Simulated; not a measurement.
# Ligand exchange: Hf(CH3)2(OH)2 + CH4O2Sn → Hf(CH3)(OH)3 + C2H6OSn

Species: Hf(CH3)2(OH)2, singlet; CH4O2Sn `C[O][Sn][OH]`, singlet; Hf(CH3)(OH)3, singlet; C2H6OSn `C[O][Sn][CH3]`, singlet. The partners trade CH3 for OH: Hf–CH3 and Sn–OH bonds give way to Hf–OH and Sn–CH3.

Shapes, held fixed at every level: PBE0-D4/def2-TZVP. Flexible molecules stand in one conformer, not always the lowest. Programs: an electronic-structure code. The zero-point and thermal change to 298 K, harmonic and unscaled (PBE0-D4/def2-TZVP), is +1.4 kJ/mol.

Estimate ΔH(298 K) of this reaction.

The highest level, CCSD(T)/def2-TZVPP, gives ΔH(298 K) = -76.2 kJ/mol; the levels span -92.9 to -72.2. The column of differences is taken from that level and isn't an error. No measured value is set beside it here. For atoms past krypton def2 sets carry core potentials with scalar relativity. Outer-core shells of Hf, Sn are correlated in most correlated rows, in sets that cover them unevenly. Core time is wall time times threads, on shared x86 and Arm servers, and rough.

```json
{"level": "SPW92/def2-TZVPP", "kind": "LDA", "ΔH(298 K) (kJ/mol)": "-72.6", "less CCSD(T)/def2-TZVPP": "+3.6", "core time (sum over the molecules)": "21 s"}
{"level": "BHLYP-D4/def2-TZVPP", "kind": "global hybrid", "ΔH(298 K) (kJ/mol)": "-76.3", "less CCSD(T)/def2-TZVPP": "-0.1", "core time (sum over the molecules)": "40 s"}
{"level": "B2PLYP/def2-TZVPP", "kind": "double hybrid", "ΔH(298 K) (kJ/mol)": "-72.2", "less CCSD(T)/def2-TZVPP": "+4.0", "core time (sum over the molecules)": "74 s"}
{"level": "MP2/def2-SVP", "kind": "perturbation theory", "ΔH(298 K) (kJ/mol)": "-91.1", "less CCSD(T)/def2-TZVPP": "-14.9", "core time (sum over the molecules)": "–"}
{"level": "CCSD(T)/def2-SVP", "kind": "coupled cluster or CI", "ΔH(298 K) (kJ/mol)": "-92.9", "less CCSD(T)/def2-TZVPP": "-16.7", "core time (sum over the molecules)": "2.2 min"}
{"level": "CCSD/def2-TZVPP", "kind": "coupled cluster or CI", "ΔH(298 K) (kJ/mol)": "-77.3", "less CCSD(T)/def2-TZVPP": "-1.1", "core time (sum over the molecules)": "–"}
{"level": "CCSD(T)/def2-TZVPP", "kind": "coupled cluster or CI", "ΔH(298 K) (kJ/mol)": "-76.2", "less CCSD(T)/def2-TZVPP": "0.0", "core time (sum over the molecules)": "40 min"}
```

Timing: 24 timed runs behind this (inputs of 8 to 13 atoms) took 1 s to 3.4 min of wall time each (median 6 s), on 2 to 8 threads of various AMD EPYC and Intel Xeon processors, plus one NVIDIA H100 GPU for 3 of the runs. Among them: BHLYP-D4/def2-TZVPP single point (4 runs), 2 to 4.1 s each on 2 to 8 threads; PBE0-D4/def2-TZVP vibrational analysis (4 runs), 45 s to 2 min each on 2 to 8 threads, plus one NVIDIA H100 GPU for one of the runs. Launch command of the longest: `dft run in.yaml --threads 4 --pin off --events-out ev --progress --plain --max-ram 10444MiB`. This isn't a like-for-like benchmark. The hosts and some GPUs were shared with other jobs. The program was a development build.
